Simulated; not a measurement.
A set of 12 reactions (ligand exchange), with CCSD(T)/CBS values in kJ/mol:

```json
{"reaction": "`O[B-]1(O)OC=CC=[O+]1` + `CC[SeH]` → `CC[Se]B(O)O` + `O=C/C=C\\O`", "ΔE": "28.6"}
{"reaction": "`[GeH3][c]1ccccc1` + `C[SiH2]N` → `C[SiH2][NH][GeH3]` + `c1ccccc1`", "ΔE": "-24.2"}
{"reaction": "`[SiH3]C([SiH3])I` + `N=C(N)[SeH]` → `N=C(N)[Se][SiH3]` + `[SiH3]CI`", "ΔE": "-55.3"}
{"reaction": "`CBO` + `CC(=O)O` → `CBOC(C)=O` + H₂O", "ΔE": "29.1"}
{"reaction": "`BC1OC1=C` + `CC(O)[SiH3]` → `BOC(C)[SiH3]` + `C=C1CO1`", "ΔE": "-134.3"}
{"reaction": "`C[O][GeH2][SH]` + H₂S → `[SH][GeH2][SH]` + CH₃OH", "ΔE": "-10.5"}
{"reaction": "`C#C[CH](C)[SnH3]` + HI → `[SnH3][I]` + `C#CCC`", "ΔE": "-132.8"}
{"reaction": "`F[SiH2]P[SiH3]` + CH₃OH → `CO[SiH2]F` + `[SiH3]P`", "ΔE": "-87.9"}
{"reaction": "`C=C[SiH2][S][AlH2]` + HCl → `C=C[SiH2]Cl` + `[AlH2][SH]`", "ΔE": "-31.1"}
{"reaction": "`CC1([SiH3])C[SiH2]1` + `[NH2][Al]([OH])[F]` → `[NH2][Al]([F])[O][SiH3]` + `CC1C[SiH2]1`", "ΔE": "-101.2"}
{"reaction": "`FCOB[SiH2]S` + `[OH][AlH2]` → `[AlH2][O][SiH2]S` + `BOCF`", "ΔE": "-145.2"}
{"reaction": "`O[SiH2][SiH2]Br` + HCl → `Cl[SiH2]Br` + `O[SiH3]`", "ΔE": "-96.7"}
```

Gas-phase electronic energies from the program, PBE0-D4/def2-TZVP geometries. CBS: MP2 limit from def2 TZ/QZ plus the TZ coupled-cluster correction, frozen cores. This one scheme is used for every species. Functionals use def2-TZVPP. B3LYP here is the variant with VWN-RPA as its local correlation; programs differ in this. def2 core potentials past Kr. For Br, Ge, I, Se, Sn outer-core shells are correlated without core-valence functions, which leaves a few kJ/mol of doubt a bond. Scalar relativity is left out up to krypton. One conformer a species, not always the lowest.

Question: Give the mean, mean absolute and largest difference (level minus CCSD(T)/CBS, kJ/mol) for: r2SCAN-D4, PBE0-D4, B3LYP-D4, ωB97X-V, B2PLYP, PBE0, HF/def2-TZVPP, CCSD/def2-TZVPP, HF/def2-QZVPP, MP2/def2-QZVPP, SCS-MP2/def2-QZVPP, HF/CBS(def2), MP2/CBS(def2), CCSD/CBS(def2). (An estimate is asked.)

Answer: The calculation gave: 
| level | mean | mean absolute | largest |
| --- | --- | --- | --- |
| r2SCAN-D4 | 1.2 | 2.9 | 9.1 |
| PBE0-D4 | 3.7 | 6.1 | 13.9 |
| B3LYP-D4 | -0.5 | 2.4 | 5.6 |
| ωB97X-V | 0.4 | 3.0 | 7.0 |
| B2PLYP | -3.2 | 4.9 | -11.0 |
| PBE0 | 1.6 | 6.2 | 14.3 |
| HF/def2-TZVPP | -13.2 | 18.1 | -37.2 |
| CCSD/def2-TZVPP | -0.3 | 4.4 | 8.1 |
| HF/def2-QZVPP | -14.0 | 18.8 | -38.7 |
| MP2/def2-QZVPP | -1.2 | 3.0 | -10.1 |
| SCS-MP2/def2-QZVPP | -3.3 | 4.2 | -11.1 |
| HF/CBS(def2) | -14.1 | 18.8 | -39.0 |
| MP2/CBS(def2) | -1.6 | 3.4 | -10.6 |
| CCSD/CBS(def2) | -2.0 | 2.5 | -5.7 |

The largest T1 diagnostic in the set is 0.018, for `O=C/C=C\O` (customary mark 0.02).

CCSD(T)/CBS is a level of theory with its own doubt, and the functionals carry their triple-zeta basis error, so these figures describe this set and don't rank the functionals.

Wall times of runs on species here (2 to 15 atoms): PBE0-D4/def2-TZVPP single point (46 runs), 0.2 to 14 s each on 2 to 4 threads, plus one NVIDIA H100 GPU for 5 of the runs; B3LYP-D4/def2-TZVPP single point (46 runs), 0.25 to 19 s each on 2 to 4 threads, plus one NVIDIA H100 GPU for 5 of the runs; wB97X-V/def2-TZVPP single point (46 runs), 0.45 to 26 s each on 2 to 4 threads, plus one NVIDIA H100 GPU for 5 of the runs; MP2/def2-QZVPP single point (38 runs), 3.1 to 68 s each on 2 to 4 threads, plus one NVIDIA H100 GPU for 6 of the runs; PBE0-D4/def2-TZVP relaxation (46 runs), 0.6 s to 3.5 min each on 2 to 4 threads, plus one NVIDIA H100 GPU for 6 of the runs; PBE0-D4/def2-TZVP vibrational analysis (35 runs), 0.8 s to 3.8 min each on 2 to 4 threads, plus one NVIDIA H100 GPU for one of the runs. They ran on various AMD EPYC, Arm Neoverse and Intel Xeon processors (where recorded). Some hosts and some GPUs were shared, and the program was a development build.
